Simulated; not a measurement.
`[CH3][Sn]([CH3])([CH3])[Cl]` at its PBE0-D4/def2-TZVP geometry, where that method's forces vanish. Charge 0, multiplicity 1. Sn: def2 effective core potential.

```xyz
14

C     0.1156   -1.3765   -1.5411
Sn   -0.2226    0.2260   -0.1745
C    -1.2921   -0.3564    1.5767
C     1.5229    1.3813    0.2358
Cl   -1.6730    1.6985   -1.3112
H     0.5658   -0.9885   -2.4546
H     0.7843   -2.1166   -1.0985
H    -0.8332   -1.8533   -1.7868
H    -1.5223    0.5255    2.1742
H    -0.6940   -1.0472    2.1733
H    -2.2233   -0.8449    1.2903
H     2.2576    0.7793    0.7730
H     1.2543    2.2449    0.8441
H     1.9601    1.7279   -0.7005
```

**Question.** What forces (eV/Å) does PBE-D4/def2-TZVPP give on these atoms? (Estimate.)

**Answer.** The calculation gave: 
```
C1   0.017 -0.070 -0.056
Sn2  0.043 -0.044  0.034
C3  -0.043 -0.027  0.076
C4   0.076  0.047  0.019
Cl5 -0.184  0.187 -0.144
H6   0.084  0.077 -0.168
H7   0.125 -0.136  0.087
H8  -0.179 -0.086 -0.042
H9  -0.040  0.168  0.108
H10  0.116 -0.129  0.108
H11 -0.172 -0.091 -0.058
H12  0.134 -0.117  0.100
H13 -0.055  0.159  0.114
H14  0.078  0.062 -0.177
```

Wall times of runs on this molecule (14 atoms): PBE-D4/def2-TZVPP single point, 11 s; PBE0-D4/def2-TZVPP single point, 14 s; PBE0-D4/def2-TZVP relaxation, 26 s; PBE0-D4/def2-TZVP vibrational analysis, 2.7 min. They ran on one NVIDIA H100 GPU, with 2 threads of AMD EPYC 7R13. The hosts and some GPUs were shared, so the times are rough. The program was a development build.
